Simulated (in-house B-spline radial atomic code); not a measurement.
# RPA and G0W0 on PBE: the radon ion Rn⁸⁺

Configuration [Xe] 4f14 5d10, mean-field start PBE. Computed with an all-electron radial atomic-structure program (B-spline basis): all electrons, scalar-relativistic (spin-free one-electron X2C), finite nucleus, each spin shell either full or empty, empty states to l = 9 with an (l + 1/2)⁻⁴ tail; G0W0 by contour deformation at full frequency.

Without the two-electron picture change, the correlation of inner shells comes somewhat too large for so heavy an element.

Command:
```bash
python run_gw.py task.json out
```
Settings (radii: box in bohr, nucleus in fm):
```
Z                        86
electrons                78
configuration            [Xe] 4f14 5d10
hamiltonian              x2c
method                   pbe,pbe
lmax                     9
rms_radius               5.6915
spin_polarised           False
box_radius               7.7
intervals                65
```

Time taken, with all properties: 5.1 s on 1 thread of Arm Neoverse V1, with other jobs on the host.

Energies (hartree):

```
                                     term         value
                         mean-field total  -23547.82161
Hartree-Fock functional on these orbitals  -23541.45366
                      direct second order       -7.9994
                    second-order exchange        1.9835
                         SOSEX correction        1.8893
```

Q: What is the RPA correlation energy, and what remains with SOSEX?

A: RPA gives -7.1645 hartree (-2.5 eV per electron); RPA + SOSEX gives -5.2753, and the second-order doubles -6.0159 hartree (no singles). SOSEX takes back 26 % of the RPA value.

Quasi-particle levels (eV):

```
level  occupied  mean field  Σx - vxc     Σc  QP weight     G0W0
   5d       yes     -146.44    -10.70      ?          ?        ?
   6s        no     -111.75      9.73  -2.82      0.980  -104.85
```

G0W0 = mean field + (Σx - vxc) + Σc, with Σc (partial-wave tail included) taken at the quasi-particle energy. Only the outer levels were computed. Levels of low weight are left out.

Q: Where does G0W0 put 5d?

A: At -157.56 eV, with Σc = -0.42 eV and a quasi-particle weight of 0.968. The tabulated removal energy is 154 ± 2.2 eV (NIST, tabulated theory); the calculation leaves out spin-orbit coupling, Breit and QED terms, and what these don't explain is the method's own error.
